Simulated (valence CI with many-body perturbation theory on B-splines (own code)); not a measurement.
# Forbidden lines of Fl32+

Calculated by valence CI with perturbative core correlation (CI+MBPT): four valence electrons over a frozen Dirac-Fock core [Xe] 4f14 5d10, a basis of 7 s, 7 p, 7 d, 7 f, 4 g, 2 h functions for each j, with the one-electron correlation potential Σ1 (screened to all orders), the two-electron term Σ2, the three-electron term Σ3, Breit, model QED; selected single and double excitations, second order for the rest, scaled by the run's own slope (own B-spline code, finite nucleus).

No measured spectrum was set against this ion. As an estimate, large intervals hold to a few tenths of a per cent, small ones and those within an open d or f shell to about a per cent. The start configuration was taken from a lighter ion of the sequence.

Lines 51 to 100 of 120 in falling wavelength, among levels below 407890 cm⁻¹, chosen from the decays that carry over 1 % of a level's rate. Wavelengths and rates use the calculated energies. Weak lines are less certain than strong ones. Lines between different terms over intervals too small for the method are left out, as are lines whose strength nearly cancels. Where a level lies close to another of its J and parity, the split of strength between their lines is uncertain.

Levels are named by their leading jj configuration (3d3/2^4 stands for four electrons in 3d with j = 3/2), which in mixed levels can hold well under half, so a name can repeat and another be missing. Letters in brackets count levels of one name in rising energy.

| λ vac (Å) | Upper | Lower | Type | A (s⁻¹) | Branch % |
| --- | --- | --- | --- | --- | --- |
| 1516 | (5f5/2^2 5f7/2^2) J=3 [a] | (5f5/2^3 5f7/2) J=2 [b] | M1 | 7.97e+02 | 5.6 |
| 1514 | (5f5/2^2 5f7/2^2) J=8 [a] | (5f5/2^3 5f7/2) J=8 | M1 | 5.69e+03 | 67.3 |
| 1507 | (5f5/2^3 5f7/2) J=3 [a] | (5f5/2^4) J=2 | M1 | 4.62e+02 | 14.4 |
| 1489 | (5f5/2^3 5f7/2) J=2 [a] | (5f5/2^4) J=2 | M1 | 4.14e+03 | 99.7 |
| 1483 | (5f5/2^2 5f7/2^2) J=4 [b] | (5f5/2^3 5f7/2) J=5 [b] | M1 | 7.43e+02 | 7.0 |
| 1481 | (5f5/2^2 5f7/2^2) J=4 [a] | (5f5/2^3 5f7/2) J=3 [b] | M1 | 3.42e+02 | 1.7 |
| 1476 | (5f5/2^2 5f7/2^2) J=7 [a] | (5f5/2^3 5f7/2) J=6 [a] | M1 | 6.13e+03 | 62.9 |
| 1447 | (5f5/2^2 5f7/2^2) J=8 [a] | (5f5/2^3 5f7/2) J=7 | M1 | 2.76e+03 | 32.7 |
| 1441 | (5f5/2^3 5f7/2) J=5 [c] | (5f5/2^3 5f7/2) J=4 [a] | M1 | 3.00e+02 | 22.5 |
| 1438 | (5f5/2^3 5f7/2) J=3 [b] | (5f5/2^4) J=2 | M1 | 9.27e+03 | 94.1 |
| 1423 | (5f5/2^2 5f7/2^2) J=1 [a] | (5f5/2^3 5f7/2) J=2 [b] | M1 | 4.94e+03 | 45.0 |
| 1422 | (5f5/2^3 5f7/2) J=3 [c] | (5f5/2^3 5f7/2) J=4 [a] | M1 | 2.99e+01 | 3.0 |
| 1414 | (5f5/2^2 5f7/2^2) J=4 [a] | (5f5/2^3 5f7/2) J=3 [a] | M1 | 4.29e+03 | 20.8 |
| 1412 | (5f5/2^2 5f7/2^2) J=2 [a] | (5f5/2^3 5f7/2) J=3 [b] | M1 | 3.34e+03 | 20.6 |
| 1403 | (5f5/2^2 5f7/2^2) J=5 [b] | (5f5/2^3 5f7/2) J=5 [b] | M1 | 3.42e+03 | 35.5 |
| 1402 | (5f5/2^3 5f7/2) J=4 [c] | (5f5/2^3 5f7/2) J=5 [a] | M1 | 3.06e+01 | 1.6 |
| 1388 | (5f5/2^2 5f7/2^2) J=2 [b] | (5f5/2^3 5f7/2) J=2 [b] | M1 | 7.26e+03 | 58.6 |
| 1381 | (5f5/2^2 5f7/2^2) J=3 [a] | (5f5/2^3 5f7/2) J=3 [b] | M1 | 3.08e+02 | 2.2 |
| 1372 | (5f5/2^2 5f7/2^2) J=6 [b] | (5f5/2^3 5f7/2) J=5 [b] | M1 | 2.67e+03 | 43.9 |
| 1351 | (5f5/2^2 5f7/2^2) J=2 [a] | (5f5/2^3 5f7/2) J=3 [a] | M1 | 2.57e+03 | 15.9 |
| 1337 | (5f5/2^2 5f7/2^2) J=3 [a] | (5f5/2^3 5f7/2) J=2 [a] | M1 | 8.03e+03 | 56.4 |
| 1331 | (5f5/2^3 5f7/2) J=6 [b] | (5f5/2^3 5f7/2) J=5 [a] | M1 | 4.67e+03 | 92.8 |
| 1322 | (5f5/2^2 5f7/2^2) J=3 [a] | (5f5/2^3 5f7/2) J=3 [a] | M1 | 4.41e+03 | 31.0 |
| 1315 | (5f5/2^3 5f7/2) J=2 [b] | (5f5/2^4) J=2 | M1 | 1.61e+03 | 98.4 |
| 1312 | (5f5/2^2 5f7/2^2) J=4 [c] | (5f5/2^3 5f7/2) J=5 [b] | M1 | 1.85e+02 | 1.3 |
| 1306 | (5f5/2^3 5f7/2) J=4 [a] | (5f5/2^4) J=4 | M1 | 7.76e+03 | 99.7 |
| 1304 | (5f5/2^2 5f7/2^2) J=5 [a] | (5f5/2^3 5f7/2) J=6 [a] | M1 | 4.42e+02 | 3.1 |
| 1283 | (5f5/2^2 5f7/2^2) J=6 [a] | (5f5/2^3 5f7/2) J=5 [a] | M1 | 1.25e+04 | 89.7 |
| 1274 | (5f5/2^2 5f7/2^2) J=2 [b] | (5f5/2^3 5f7/2) J=3 [b] | M1 | 1.26e+03 | 10.2 |
| 1248 | (5f5/2^2 5f7/2^2) J=2 [c] | (5f5/2^3 5f7/2) J=2 [b] | M1 | 1.16e+03 | 6.3 |
| 1236 | (5f5/2^2 5f7/2^2) J=2 [b] | (5f5/2^3 5f7/2) J=2 [a] | M1 | 3.66e+03 | 29.6 |
| 1234 | (5f5/2^2 5f7/2^2) J=9 | (5f5/2^3 5f7/2) J=8 | M1 | 6.71e+03 | 99.7 |
| 1231 | (5f5/2^2 5f7/2^2) J=2 [a] | (5f5/2^3 5f7/2) J=1 [a] | M1 | 9.89e+03 | 61.1 |
| 1225 | (5f5/2^2 5f7/2^2) J=4 [a] | (5f5/2^3 5f7/2) J=4 [a] | M1 | 1.10e+04 | 53.2 |
| 1214 | (5f5/2^3 5f7/2) J=5 [c] | (5f5/2^3 5f7/2) J=5 [a] | M1 | 1.89e+02 | 14.1 |
| 1211 | (5f5/2^2 5f7/2^2) J=4 [b] | (5f5/2^3 5f7/2) J=3 [b] | M1 | 3.49e+03 | 33.0 |
| 1190 | (5f5/2^2 5f7/2^2) J=5 [a] | (5f5/2^3 5f7/2) J=4 [a] | M1 | 8.83e+03 | 61.5 |
| 1166 | (5f5/2^2 5f7/2^2) J=8 [b] | (5f5/2^3 5f7/2) J=7 | M1 | 3.37e+03 | 96.6 |
| 1166 | (5f5/2^2 5f7/2^2) J=4 [b] | (5f5/2^3 5f7/2) J=3 [a] | M1 | 2.56e+03 | 24.1 |
| 1155 | (5f5/2^2 5f7/2^2) J=3 [a] | (5f5/2^3 5f7/2) J=4 [a] | M1 | 5.39e+02 | 3.8 |
| 1154 | (5f5/2^2 5f7/2^2) J=2 [c] | (5f5/2^3 5f7/2) J=3 [b] | M1 | 2.74e+03 | 14.8 |
| 1147 | (5f5/2^2 5f7/2^2) J=1 [a] | (5f5/2^3 5f7/2) J=1 [a] | M1 | 5.37e+03 | 49.0 |
| 1143 | (5f5/2^3 5f7/2) J=3 [a] | (5f5/2^4) J=4 | M1 | 2.71e+03 | 84.7 |
| 1123 | (5f5/2^2 5f7/2^2) J=2 [c] | (5f5/2^3 5f7/2) J=2 [a] | M1 | 4.43e+03 | 24.0 |
| 1113 | (5f5/2^2 5f7/2^2) J=2 [c] | (5f5/2^3 5f7/2) J=3 [a] | M1 | 4.44e+03 | 24.1 |
| 1106 | (5f5/2^2 5f7/2^2) J=6 [b] | (5f5/2^3 5f7/2) J=7 | M1 | 1.38e+02 | 2.3 |
| 1102 | (5f5/2^3 5f7/2) J=3 [b] | (5f5/2^4) J=4 | M1 | 5.72e+02 | 5.8 |
| 1095 | (5f5/2^2 5f7/2^2) J=4 [c] | (5f5/2^3 5f7/2) J=3 [b] | M1 | 1.02e+04 | 69.1 |
| 1073 | (5f5/2^2 5f7/2^2) J=5 [b] | (5f5/2^3 5f7/2) J=6 [a] | M1 | 2.76e+03 | 28.7 |
| 1062 | (5f5/2^2 5f7/2^2) J=3 [b] | (5f5/2^3 5f7/2) J=2 [a] | M1 | 1.28e+03 | 19.4 |

Run time: the calculation behind this needed 2.9 min on one thread of Intel Xeon at 2.3 GHz. The host was shared with other jobs, which can slow a run.
